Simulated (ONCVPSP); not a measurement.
# Scattering properties, ONCV potential for nickel

```
Element                 : Ni (Z = 28)
Generator               : ONCVPSP 4.0.1
Type                    : optimised norm-conserving Vanderbilt (ONCV)
Functional              : LDA (Perdew-Zunger)
Relativity              : scalar-relativistic
Frozen core             : [Ne]
Valence charge          : 18
Reference configuration : 3s2 3p6 3d8 (charge +2)
Partial waves           : 3s: rc 0.90 bohr, ncon 3, nbas 7, qcut 12 1/bohr, 2 projectors, debl 1.3 Ha; 3p: rc 1.20 bohr, ncon 4, nbas 9, qcut 9.8 1/bohr, 2 projectors, debl 2.6 Ha; 3d: rc 0.90 bohr, ncon 5, nbas 10, qcut 15 1/bohr, 2 projectors, debl 0.4 Ha
Local potential         : polynomial inside 0.75 bohr (lpopt 5, dvloc0 2 Ha)
Core correction         : none
```

In the s channel the program set the typed energies aside and used -4.787, 0.250 Ha. In the p channel the program set the typed energies aside and used -3.346, 0.250 Ha. In the d channel the program set the typed energies aside and used -1.055, 0.250 Ha.

The phase is arctan(r·R′/R) of the radial function R(r), unwrapped; energies in Ha, scanned from -6 to 5 Ha. A pole is an energy at which the radial function vanishes at the test radius. The pseudo phase is shifted by a multiple of π to meet the all-electron one at the reference energy, and phase errors are pseudo minus all-electron; the curves can meet again beyond the range given. Levels narrower than the energy grid can be missing from the lists of poles.

```json
{"channel": "s", "radius (bohr)": "0.92", "reference energy (Ha)": "-4.79", "poles, all-electron": "-0.86", "poles, pseudo": "-0.86", "unbroken range about the reference energy with phases within 0.05 rad": "the whole range", "phase error 1 Ha above the reference energy (rad)": "-0.000"}
{"channel": "p", "radius (bohr)": "1.22", "reference energy (Ha)": "-3.35", "poles, all-electron": "-2.39", "poles, pseudo": "-2.39", "unbroken range about the reference energy with phases within 0.05 rad": "the whole range", "phase error 1 Ha above the reference energy (rad)": "+0.000"}
{"channel": "d", "radius (bohr)": "0.92", "reference energy (Ha)": "-1.05", "poles, all-electron": "2.18", "poles, pseudo": "2.18", "unbroken range about the reference energy with phases within 0.05 rad": "the whole range", "phase error 1 Ha above the reference energy (rad)": "-0.000"}
```

Phases in the p channel:

| E (Ha) | all-electron | pseudo |
| --- | --- | --- |
| -5.96 | 1.026 | 1.026 |
| -5.68 | 0.963 | 0.963 |
| -5.40 | 0.877 | 0.877 |
| -5.12 | 0.750 | 0.750 |
| -4.84 | 0.556 | 0.556 |
| -4.56 | 0.249 | 0.249 |
| -4.28 | -0.194 | -0.194 |
| -4.00 | -0.656 | -0.656 |
| -3.72 | -0.997 | -0.996 |
| -3.44 | -1.214 | -1.214 |
| -3.16 | -1.355 | -1.355 |
| -2.88 | -1.453 | -1.453 |
| -2.60 | -1.526 | -1.526 |
| -2.32 | -1.583 | -1.583 |
| -2.04 | -1.631 | -1.631 |
| -1.76 | -1.672 | -1.672 |
| -1.48 | -1.710 | -1.710 |
| -1.20 | -1.745 | -1.745 |
| -0.92 | -1.780 | -1.780 |
| -0.64 | -1.814 | -1.814 |
| -0.36 | -1.851 | -1.851 |
| -0.08 | -1.889 | -1.889 |
| 0.20 | -1.931 | -1.931 |
| 0.48 | -1.979 | -1.979 |
| 0.76 | -2.034 | -2.034 |
| 1.04 | -2.100 | -2.100 |
| 1.32 | -2.179 | -2.179 |
| 1.60 | -2.276 | -2.276 |
| 1.88 | -2.400 | -2.399 |
| 2.16 | -2.555 | -2.555 |
| 2.44 | -2.750 | -2.750 |
| 2.72 | -2.982 | -2.982 |
| 3.00 | -3.235 | -3.235 |
| 3.28 | -3.480 | -3.480 |
| 3.56 | -3.694 | -3.694 |
| 3.84 | -3.867 | -3.867 |
| 4.12 | -4.004 | -4.004 |
| 4.40 | -4.111 | -4.111 |
| 4.68 | -4.196 | -4.196 |
| 4.96 | -4.264 | -4.264 |

Time and hardware: the ONCVPSP run behind this took 4.7 s of wall time on one thread (processor not recorded).
